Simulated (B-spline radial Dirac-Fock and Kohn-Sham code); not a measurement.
# Atomic SCF run for Fm

ΔSCF core binding energies without Breit or QED terms, calculated with an atomic code on a B-spline grid. Keys: rel is the Hamiltonian (dirac, or spin-free x2c and nr, where L3 and M5 stand for the whole 2p and 3d shells), method is hf or an exchange,correlation pair (spin-unpolarised, also for the hole states), nuc the nuclear model, radius_factor scales its radius, rmax is the box in bohr, h the logarithmic mesh step, order the B-spline order, points the quadrature points per cell, c_factor scales the speed of light, and damp, ndamp, maxit and tol steer the iteration. The run stops when the commutator error falls below 10·tol·max(1, Z/10), or the numerical noise floor, and the energy has settled to about 1e-8 Ha; the virial ratio is −V/T.

Input (task.json):

```json
{"items": [{"Z": 100, "q": 0, "cfg": [[1, 0, 2], [2, 0, 2], [2, 1, 6], [3, 0, 2], [3, 1, 6], [3, 2, 10], [4, 0, 2], [4, 1, 6], [4, 2, 10], [4, 3, 14], [5, 0, 2], [5, 1, 6], [5, 2, 10], [5, 3, 12], [6, 0, 2], [6, 1, 6], [7, 0, 2]], "A": 257, "rrms": 5.8852, "do": "settings", "holes": ["K", "L3", "M5"],
  "settings": [{"rel": "dirac", "method": "hf", "nuc": "fermi", "radius_factor": 1.0, "rmax": 45.0, "h": 0.3, "order": 8, "points": 2, "c_factor": 1.0, "maxit": 65, "damp": 0.5, "ndamp": 3, "tol": 1e-08}]}]}
```

Command: `python xray2_run.py task.json out`

Ground-state iterations:

```
iter   energy (Ha)        error
   1   -34859.87712779  5.03e+00
   2   -34861.98115619  3.28e-01
   3   -34863.05582792  9.96e-02
   4   -34863.10977536  4.65e-02
   5   -34863.11147939  1.28e-02
   6   -34863.11205679  5.77e-03
   7   -34863.11276292  1.66e-03
   8   -34863.11282127  1.48e-04
   9   -34863.11282224  2.87e-05
  10   -34863.11282229  8.41e-06
  11   -34863.11282229  4.02e-07
```

The ground state converged in 11 iterations, with total energy -34863.11282 Ha, virial ratio 1.77768 and highest orbital energy -5.56 eV. ΔSCF binding energies: K (1s) 142913.6 eV, L3 (2p3/2) 20947.7 eV, M5 (3d5/2) 4505.9 eV.

Q: One setting is unsound. Which, and why?

A: points is too small to integrate the splines. With the default settings (Dirac Hartree-Fock): The ground state converged in 11 iterations, with total energy -34863.66183 Ha, virial ratio 1.77761 and highest orbital energy -5.55 eV. ΔSCF binding energies: K (1s) 142914.7 eV, L3 (2p3/2) 20947.7 eV, M5 (3d5/2) 4506.1 eV.
